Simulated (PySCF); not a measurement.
These are PBE-D3(BJ)/def2-TZVP // B3LYP-D3(BJ)/def2-SVP (PySCF) values and carry that method's errors. All species are isolated molecules in the gas phase. Excitations are Tamm–Dancoff values on a coarser integration grid. The basis has no diffuse functions, so Rydberg states are missing or too high.

Reference species (SMILES): `Cc1ccc2ccccc2n1` (neutral, multiplicity 1).

```
Property                 Result
----------------------  -------
S1 excitation (TDA)     3.62 eV
S1 oscillator strength    0.001
HOMO–LUMO gap           3.47 eV
T1 excitation (TDA)     3.08 eV
```

Changed species: `Cc1cnc2ccccc2c1`.

Q: Predict the effect on the S1 excitation (TDA), S1 oscillator strength, HOMO–LUMO gap and T1 excitation (TDA).

A: the S1 excitation (TDA) is nearly the same; the S1 oscillator strength hardly moves; the HOMO–LUMO gap hardly moves; the T1 excitation (TDA) falls by 0.04 eV, to 3.04 eV.
